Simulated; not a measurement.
Ionisation ladder of erbium, from Er XXIII to Er XLIV. Each ion is in the ground configuration listed by NIST, and IE = E(next ion) - E(this ion). Method: scalar-relativistic Kohn-Sham, PBE, spin-unpolarised, spherical densities, point nucleus; computed with a radial shooting solver on a logarithmic mesh with Libxc functionals.

\begin{tabular}{lrrrrrrrrr}
species & configuration & E (hartree) & IE, Delta-SCF (eV) & -e(HOMO) (eV) & HOMO & <r> HOMO (bohr) & IE, NIST (eV) & kind & error (eV) \\ \hline
Er XXIII & [Kr] 4d10 & -12897.6753 & 774.51 & 753.61 & 4d & 0.521 & 770 & theory & +4.5 \\
Er XXIV & [Kr] 4d9 & -12869.2127 & 817.46 & 796.26 & 4d & 0.515 & 810 & theory & +7.5 \\
Er XXV & [Kr] 4d8 & -12839.1715 & 861.05 & 839.55 & 4d & 0.510 & 853 & theory & +8.1 \\
Er XXVI & [Kr] 4d7 & -12807.5283 & 905.27 & 883.46 & 4d & 0.505 & 899 & theory & +6.3 \\
Er XXVII & [Kr] 4d6 & -12774.2602 & 950.10 & 928.00 & 4d & 0.500 & 943 & theory & +7.1 \\
Er XXVIII & [Kr] 4d5 & -12739.3447 & 995.53 & 973.15 & 4d & 0.496 & 989 & theory & +6.5 \\
Er XXIX & [Kr] 4d4 & -12702.7596 & 1041.6 & 1018.9 & 4d & 0.491 & 1046 & theory & -4.4 \\
Er XXX & [Kr] 4d3 & -12664.4830 & 1088.2 & 1065.2 & 4d & 0.486 & 1092 & theory & -3.8 \\
Er XXXI & [Kr] 4d2 & -12624.4936 & 1135.3 & 1112.1 & 4d & 0.482 & 1142 & theory & -6.7 \\
Er XXXII & [Kr] 4d1 & -12582.7706 & 1183.1 & 1159.6 & 4d & 0.478 & 1188 & theory & -4.9 \\
Er XXXIII & [Kr] & -12539.2937 & 1390.7 & 1367.2 & 4p & 0.472 & 1370 & theory & +20.7 \\
Er XXXIV & [Ar] 3d10 4s2 4p5 & -12488.1877 & 1439.3 & 1415.6 & 4p & 0.469 & 1416 & theory & +23.3 \\
Er XXXV & [Ar] 3d10 4s2 4p4 & -12435.2941 & 1488.2 & 1464.4 & 4p & 0.466 & 1468 & theory & +20.2 \\
Er XXXVI & [Ar] 3d10 4s2 4p3 & -12380.6021 & 1537.4 & 1513.5 & 4p & 0.463 & 1516 & theory & +21.4 \\
Er XXXVII & [Ar] 3d10 4s2 4p2 & -12324.1027 & 1586.8 & 1562.8 & 4p & 0.460 & 1625 & theory & -38.2 \\
Er XXXVIII & [Ar] 3d10 4s2 4p1 & -12265.7887 & 1636.3 & 1612.3 & 4p & 0.457 & 1678 & theory & -41.7 \\
Er XXXIX & [Ar] 3d10 4s2 & -12205.6543 & 1815.2 & 1790.3 & 4s & 0.444 & 1803 & theory & +12.2 \\
Er XL & [Ar] 3d10 4s1 & -12138.9469 & 1866.7 & 1841.4 & 4s & 0.442 & 1858.5 & semi-emp. & +8.2 \\
Er XLI & [Ar] 3d10 & -12070.3484 & 3176.0 & 3120.3 & 3d & 0.197 & 3157 & theory & +19.0 \\
Er XLII & [Ar] 3d9 & -11953.6330 & 3291.2 & 3234.8 & 3d & 0.196 & 3265 & theory & +26.2 \\
Er XLIII & [Ar] 3d8 & -11832.6837 & 3407.9 & 3350.8 & 3d & 0.194 & 3381 & theory & +26.9 \\
Er XLIV & [Ar] 3d7 & -11707.4456 & 3526.1 & 3468.2 & 3d & 0.192 & 3505 & theory & +21.1 \\
\end{tabular}

Reference values: NIST Atomic Spectra Database (exp. = measured, semi-emp. = semi-empirical, theory = theoretical value adopted there). The ionisation energy per charge of the ion left behind rises most, in proportion, at Er XLI ([Ar] 3d10), from 46.666 to 77.463 eV. Spin polarisation and multiplet splitting are left out, so open shells lie too high by an amount that depends on their filling. Spin-orbit splitting is averaged out at the scalar-relativistic level.

Beside tabulated values, note that spin-unpolarised runs miss the spin-polarisation part of the exchange energy of open shells.

Timing: 23 timed runs behind this took 0.08 to 0.12 s of wall time each (median 0.11 s), on one thread (processor not recorded).
